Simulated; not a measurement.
Program: an electronic-structure code.

The input (input.yaml):

```yaml
crystal:
  periodic: [false, false, false]
  atoms:
    - { symbol: Si, position_ang: [-0.071038, 0.016343, 0.534884] }
    - { symbol: C, position_ang: [0.590067, -0.02039, 2.319715] }
    - { symbol: H, position_ang: [1.207456, 0.876134, 2.559634] }
    - { symbol: H, position_ang: [-0.15494, -0.157347, 3.045659] }
    - { symbol: H, position_ang: [1.249026, -0.919592, 2.285269] }
    - { symbol: O, position_ang: [1.195378, 0.256487, -0.474425] }
    - { symbol: Si, position_ang: [1.789978, -1.084555, -1.208564] }
    - { symbol: H, position_ang: [0.987571, -1.34784, -2.348082] }
    - { symbol: H, position_ang: [3.070857, -0.502972, -1.434225] }
    - { symbol: H, position_ang: [2.15411, -2.209162, -0.390604] }
    - { symbol: O, position_ang: [-1.151032, 1.032714, 0.161725] }
    - { symbol: Si, position_ang: [-2.033065, 0.849161, -1.353548] }
    - { symbol: H, position_ang: [-3.512524, 0.892711, -1.323512] }
    - { symbol: H, position_ang: [-1.536523, 1.948068, -2.479434] }
    - { symbol: H, position_ang: [-1.808629, -0.323849, -2.235872] }
    - { symbol: O, position_ang: [-0.567628, -1.534515, 0.30459] }
    - { symbol: Si, position_ang: [-1.800066, -2.489304, 0.491383] }
    - { symbol: H, position_ang: [-2.27367, -2.802467, 1.981139] }
    - { symbol: H, position_ang: [-2.833284, -1.871217, -0.455548] }
    - { symbol: H, position_ang: [-1.313287, -3.71854, -0.165734] }
basis:
  gaussian: { orbitals: STO-3G }
hamiltonian:
  xc: pbe0
  dispersion: d4
md:
  timestep: 0.5
  n_steps: 25
  ensemble: nvt_langevin
  temperature: 500.0
  initial_velocities: maxwell_boltzmann
  seed: 644991
  friction: 0.001
  dt: 0.5
```

Run as:

```bash
$ dft run input.yaml --threads 1 --pin off --max-ram 2048MiB --backend cpu --events-out ev --progress --plain --runs-dir out
```

Problem. Does this input run?

Solution. The program refused the input.

```
Error: YAML parse error: error: line 37 column 3: unknown field `dt`, expected one of timestep, n_steps, ensemble, temperature, temperature_schedule, friction, pressure, stress_2d, fix_cell, beads, quantum_up_to, nose_hoover, initial_velocities, initial_site_velocities, seed, constraints, density_extrapolation, masses
  --> <input>:37:3
   |
35 |   seed: 644991
36 |   friction: 0.001
37 |   dt: 0.5
   |   ^ unknown field `dt`, expected one of timestep, n_steps, ensemble, temperature, temperature_schedule, friction, pressure, stress_2d, fix_cell, beads, quantum_up_to, nose_hoover, initial_velocities, initial_site_velocities, seed, constraints, density_extrapolation, masses
```

The PBE0-D4/STO-3G dynamics run behind this (20 atoms in its input) lasted 0.02 s of wall time on one thread of Arm Neoverse V1. The host was shared, so the time is rough. The program was a development build.
